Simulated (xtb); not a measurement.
Species: CHF, SMILES `[CH]F` (charge 0, multiplicity 1).

Problem. Give a relaxed geometry from xtb with GFN2-xTB.

Solution. The end point of this relaxation (the atoms follow the SMILES, hydrogens last).
Bonds (Å): C1–F2 1.299, C1–H3 1.115. Angles (°): F2–C1–H3 105.9.
